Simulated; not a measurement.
The structure below was handed to an optimiser as a first guess. [Y(OH)4]−, start shape: tetrahedral.

```xyz
9

Y     -0.0477     0.0000     0.0674
O     -0.0477     0.0000     2.7560
H     -0.9268     0.0000     3.1659
O      2.4871     0.0000    -0.8288
H      3.1667     0.0000    -0.1366
O     -1.3151     2.1952    -0.8288
H     -1.0008     2.5299    -1.6832
O     -1.3151    -2.1952    -0.8288
H     -1.0008    -2.5299    -1.6832
```
Charge -1, spin multiplicity 1.

Calculation: B3LYP (VWN5)-D3(BJ)/def2-TZVPD with def2 ECPs, restricted.

After 33 energy evaluations the energy has fallen by 425.6 kJ/mol and the intended bonds are there, in a shape that is tetrahedral. The end point (Cs): first-order saddle, 61i cm⁻¹. The lowest imaginary mode moves mainly H3. The symmetry of the start probably held the run here.
Displaced along the imaginary mode, the structure relaxes by a further 0.54 kJ/mol and now the bonds are those of the previous point, in a shape that is tetrahedral (now against before: another conformation, H–O–Y–O torsions 16/17/103° against 0/21/59/60/98°). The end point (S4): minimum.

Final geometry:
```xyz
9

Y     -0.0013    -0.0167    -0.0007
O     -0.1969     0.0587     2.1257
H     -0.6717    -0.3792     2.8314
O      2.0695     0.1460    -0.5020
H      2.9281     0.0729    -0.0863
O     -1.0575     1.5936    -0.9266
H     -0.8832     2.4397    -1.3375
O     -0.8187    -1.8632    -0.6987
H     -1.3682    -2.1999    -1.4057
```

Bonds are judged by distance (1.2 times the sum of covalent radii, 1.32 for bridging hydrogen, 1.5 where pieces are held stiffly; atoms across a flat four-ring of two O, N, S or halogen bridges, and doubly bridged s-block atoms, are not joined).
